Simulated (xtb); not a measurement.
The xtb input, for hydrogen cyanide set to a triplet (an excited state; the ground state is a singlet):
```
$ xtb mol.xyz --gfn 2 --uhf 2 --opt vtight --json

# file mol.xyz
3

C     -0.02020997     0.05109158    -0.01355609
N      1.08918485     0.01493283     0.04142383
H     -1.04490496    -0.04209259    -0.04005054
```

**Question.** Give the dipole moment of the triplet at its optimised geometry, at the level GFN2-xTB in xtb.

**Answer.** 1.55 D

**Question.** Estimate the total energy at the end of the optimisation that GFN2-xTB returns for this input.

**Answer.** -5.3230 Eh
